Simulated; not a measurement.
Neutral oganesson, 118 electrons, occupied as [Rn] 5f14 6d10 7s1 7p6 6f1 (a chosen configuration; the ground configuration is not known). All-electron calculation, scalar-relativistic Kohn-Sham, BP86, spin-unpolarised, spherical densities, point nucleus. Program: a radial shooting solver on a logarithmic mesh with Libxc functionals.

Unscreened Slater integrals over Kohn-Sham orbitals (eV).

| integral | value |
|---|---|
| F0(6f,6f) | 1.4702 |
| F2(6f,6f) | 0.89549 |
| F4(6f,6f) | 0.62485 |
| F6(6f,6f) | 0.47304 |
| F0(6f,7p) | 1.7645 |
| F2(6f,7p) | 0.078680 |
| G2(6f,7p) | 0.010789 |
| G4(6f,7p) | 0.0070160 |
| F0(6f,7s) | 1.7664 |
| G3(6f,7s) | 0.0049821 |
| F0(6f,6d) | 1.7671 |
| F2(6f,6d) | 0.024731 |
| F4(6f,6d) | 0.0037069 |
| G1(6f,6d) | 0.0046885 |
| G3(6f,6d) | 0.0028279 |
| G5(6f,6d) | 0.0019943 |
| F0(7p,7p) | 9.7797 |
| F2(7p,7p) | 5.3799 |
| F0(7p,7s) | 11.195 |
| G1(7p,7s) | 5.2841 |
| F0(7p,6d) | 11.834 |
| F2(7p,6d) | 4.2184 |
| G1(7p,6d) | 1.6121 |
| G3(7p,6d) | 1.3798 |
| F0(7s,7s) | 14.035 |
| F0(7s,6d) | 15.723 |
| G2(7s,6d) | 5.2897 |
| F0(6d,6d) | 18.975 |
| F2(6d,6d) | 10.275 |
| F4(6d,6d) | 7.0112 |

Derived for the open shells (J is the average intra-shell exchange parameter used in DFT+U). 6f: F4/F2 = 0.698, F6/F2 = 0.528, J = (286 F2 + 195 F4 + 250 F6)/6435 = 0.07711 eV.

Cost: the run behind this took 0.88 s of wall time on one thread (processor not recorded).
